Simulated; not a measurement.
Results of a calculation; reference values are marked as such.
Species: Bh11+. Configuration: [Rn] 5f10 (the NIST ground configuration). Code: a radial shooting solver on a logarithmic mesh with Libxc functionals. Model: Dirac Kohn-Sham, Slater X-alpha with alpha = 0.892, spin-unpolarised, spherical densities, finite nucleus; open shells are shared between the two j in proportion to 2j + 1; Fermi nuclear charge, rms radius 5.97 fm (estimated from 0.836 A^(1/3) + 0.57 fm).

Spin-orbit splittings of the eigenvalues, e(l+1/2) - e(l-1/2), with zeta = 2 splitting/(2l+1) and mean radii in bohr:

2p: occ. 6; splitting (eV) 8437; zeta (eV) 5625; <r> j=l-1/2 0.03446; <r> j=l+1/2 0.04697
3p: occ. 6; splitting (eV) 2022; zeta (eV) 1348; <r> j=l-1/2 0.1071; <r> j=l+1/2 0.1294
3d: occ. 10; splitting (eV) 365.9; zeta (eV) 146.4; <r> j=l-1/2 0.1105; <r> j=l+1/2 0.1167
4p: occ. 6; splitting (eV) 567.8; zeta (eV) 378.5; <r> j=l-1/2 0.2435; <r> j=l+1/2 0.2847
4d: occ. 10; splitting (eV) 96.44; zeta (eV) 38.57; <r> j=l-1/2 0.2765; <r> j=l+1/2 0.2878
4f: occ. 14; splitting (eV) 28.01; zeta (eV) 8.002; <r> j=l-1/2 0.2674; <r> j=l+1/2 0.2727
5p: occ. 6; splitting (eV) 159.3; zeta (eV) 106.2; <r> j=l-1/2 0.5024; <r> j=l+1/2 0.5831
5d: occ. 10; splitting (eV) 23.79; zeta (eV) 9.516; <r> j=l-1/2 0.6191; <r> j=l+1/2 0.6433
5f: occ. 10; splitting (eV) 5.009; zeta (eV) 1.431; <r> j=l-1/2 0.7436; <r> j=l+1/2 0.7575
6p: occ. 6; splitting (eV) 38.78; zeta (eV) 25.85; <r> j=l-1/2 1.036; <r> j=l+1/2 1.194

The run behind this took 0.27 s (wall time) on one thread (processor not recorded).
